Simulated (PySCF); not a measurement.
CH7FOSi3, SMILES O[Si]1(F)[SiH2]C[SiH2]1.

Geometry: ωB97X-D3(BJ)/def2-SVP. The geometry has at least one imaginary mode, so it is a saddle point at that level. The structure was generated by enumeration, and PubChem lists no compound with its InChIKey, so it may never have been made. Other conformers were not sampled.

Calculation: PBE/def2-TZVP (PySCF).

Symmetry labels are those of the subgroup Cs that the program uses (full group Cs).

Computed valence orbital energies around the gap with their symmetry:
```json
[
 {"orbital": "HOMO−7", "symmetry": "A'", "energy (eV)": "-9.79"},
 {"orbital": "HOMO−6", "symmetry": "A'", "energy (eV)": "-8.85"},
 {"orbital": "HOMO−5", "symmetry": "A\"", "energy (eV)": "-8.51"},
 {"orbital": "HOMO−4", "symmetry": "A\"", "energy (eV)": "-8.30"},
 {"orbital": "HOMO−3", "symmetry": "A'", "energy (eV)": "-8.14"},
 {"orbital": "HOMO−2", "symmetry": "A'", "energy (eV)": "-7.68"},
 {"orbital": "HOMO−1", "symmetry": "A\"", "energy (eV)": "-7.40"},
 {"orbital": "HOMO", "symmetry": "A\"", "energy (eV)": "-5.83"},
 {"orbital": "LUMO", "symmetry": "A'", "energy (eV)": "-1.89"},
 {"orbital": "LUMO+1", "symmetry": "A'", "energy (eV)": "-1.19"},
 {"orbital": "LUMO+2", "symmetry": "A'", "energy (eV)": "-0.43"},
 {"orbital": "LUMO+3", "symmetry": "A'", "energy (eV)": "0.24"}
]
```
